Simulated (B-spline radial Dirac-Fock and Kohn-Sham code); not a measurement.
## Subshell cross sections of Ac⁷⁺, photon energy 6060 eV

System: Ac⁷⁺, configuration [Xe] 4f14 5d10 6s2 6p2.

These are calculated numbers from a radial B-spline solver; the model is a relativistic central-field model (Hartree-Slater potential of the initial state, Latter tail, multipole expansion of the photon field, Dirac-Fock thresholds). The asymmetry parameter β is from the dipole term alone. Kinetic energies are from the vacuum level. Open shells are spread statistically over j, without multiplet splitting.

| subshell | electrons | binding (eV) | kinetic (eV) | σ (kb) | β |
| --- | --- | --- | --- | --- | --- |
| 3s | 2 | 5100.2 | 959.8 | 11.0 | 1.80 |
| 3p1/2 | 2 | 4753.5 | 1306.5 | 16.5 | 1.38 |
| 3p3/2 | 4 | 4013.3 | 2046.7 | 37.4 | 1.49 |
| 3d3/2 | 4 | 3462.5 | 2597.5 | 42.2 | 1.20 |
| 3d5/2 | 6 | 3312.0 | 2748.0 | ? | ? |
| 4s | 2 | 1366.3 | 4693.7 | 3.69 | 1.84 |
| 4p1/2 | 2 | 1211.3 | 4848.7 | 4.78 | 1.68 |
| 4p3/2 | 4 | 1020.1 | 5039.9 | 9.61 | 1.73 |
| 4d3/2 | 4 | 771.0 | 5289.0 | 8.01 | 1.41 |
| 4d5/2 | 6 | 735.6 | 5324.4 | 10.6 | 1.32 |
| 4f5/2 | 6 | 406.8 | 5653.2 | 2.19 | 0.96 |
| 4f7/2 | 8 | 398.2 | 5661.8 | 2.68 | 0.92 |
| 5s | 2 | 367.3 | 5692.7 | 0.959 | 1.85 |
| 5p1/2 | 2 | 306.5 | 5753.5 | 1.13 | 1.71 |
| 5p3/2 | 4 | 263.8 | 5796.2 | 2.18 | 1.76 |
| 5d3/2 | 4 | 171.7 | 5888.3 | 1.44 | 1.43 |
| 5d5/2 | 6 | 165.4 | 5894.6 | 1.90 | 1.33 |
| 6s | 2 | 118.0 | 5942.0 | 0.228 | 1.85 |
| 6p1/2 | 0.67 | 100.7 | 5959.3 | 0.0834 | 1.72 |
| 6p3/2 | 1.33 | 91.61 | 5968.4 | 0.166 | 1.77 |

Question: What are σ and β for 3d5/2?

Answer: σ = 56.1 kb, the largest of all subshells and 26 % of the total, and β = 1.22.
